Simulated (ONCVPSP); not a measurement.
# Before and after: ONCV potential for Th

```json
{"Element": "thorium", "Generator": "ONCVPSP 4.0.1", "Type": "optimised norm-conserving Vanderbilt (ONCV)", "Functional": "PBE", "Relativity": "scalar-relativistic", "Frozen core": "[Xe] 4f14 5d10", "Valence charge": "12", "Reference configuration": "6s2 6p6 6d2.5 7s1.5", "Partial waves": "6s+7s: rc 2.55 bohr, ncon 4, nbas 8, qcut 5.7 1/bohr, 2 projectors; 6p: rc 2.45 bohr, ncon 3, nbas 7, qcut 6.2 1/bohr, 2 projectors, debl 1.8 Ha; 6d: rc 3.90 bohr, ncon 4, nbas 8, qcut 4.9 1/bohr, 2 projectors, debl 2.1 Ha; f scattering state at 0.07 Ha: rc 3.40 bohr, ncon 4, nbas 8, qcut 3.6 1/bohr, 3 projectors, debl 2.8 Ha", "Local potential": "polynomial inside 2.25 bohr (lpopt 5, dvloc0 2 Ha)", "Core correction": "polynomial model core, fcfact 0.45"}
```

In the f channel the program set the typed energies aside and used -0.121, 2.679, 5.479 Ha.

All-electron outer shells of the reference configuration (PBE, scalar-relativistic, ld1.x):

| shell | level (eV) | outermost node (bohr) | outermost maximum (bohr) |
| --- | --- | --- | --- |
| 6s | -45.35 | 0.81 | 1.42 |
| 6p | -22.85 | 0.93 | 1.67 |
| 7s | -4.21 | 1.82 | 3.53 |
| 6d | -2.79 | 1.13 | 2.43 |

Change: reference 6s2 6p6 6d2 7s1.5; f: rc 2.45, qcut 5. In the f channel the program set the typed energies aside and used -0.245, 2.555, 5.355 Ha.

Cutoffs: the cutoffs (Ha) at which the residual kinetic energy of the hardest occupied pseudo-wave falls to 1 and 0.1 mHa per electron; they do not see the model core or the augmentation charge, which bear on the density cutoff. Errors are all-electron minus pseudo energies relative to the spin-unpolarised reference configuration.

Q: What does the change do?

A: The potential gets neither clearly harder nor softer (12 Ha and 14 Ha → 12 Ha and 14 Ha); the bound ghost in f disappears.

| quantity | base | changed |
| --- | --- | --- |
| cutoff, loose | 12 Ha | 12 Ha |
| cutoff, tight | 14 Ha | 14 Ha |
| loose cutoff by channel | s 9.8 Ha, p 12 Ha, d 4.8 Ha | s 9.8 Ha, p 12 Ha, d 4.8 Ha |
| bound ghosts | f | none |
| GHOST(+) flags under 300 eV | none | none |
| largest error over its own tests, meV | -166 | -20 |
| s: phases at 2.59 bohr within 0.05 rad from the reference energy up to (Ha; the scan ends near 5) | 4.2 | 4.1 |
| p: phases at 2.49 bohr within 0.05 rad from the reference energy up to (Ha; the scan ends near 5) | to the end of the scan | to the end of the scan |
| d: phases at 3.96 bohr within 0.05 rad from the reference energy up to (Ha; the scan ends near 5) | 2.6 | 2.5 |
| rms error of d²Exc/dni dnj with the model core, mHa | 0.94 | 0.95 |

Base: The cutoffs count occupied waves only; projector 3 of the f channel, the hardest unoccupied one, needs 43 Ha at the loose tolerance. Changed file: The cutoffs count occupied waves only; projector 2 of the f channel, the hardest unoccupied one, needs 56 Ha at the loose tolerance. A true bound ghost makes a file unfit for plane-wave use even where its test errors are small: the radial tests pick states by their node count and pass the ghost by.

Timing: of two timed runs behind this, the shorter took 5.1 s of wall time and the longer 5.3 s, on one thread (processor not recorded).
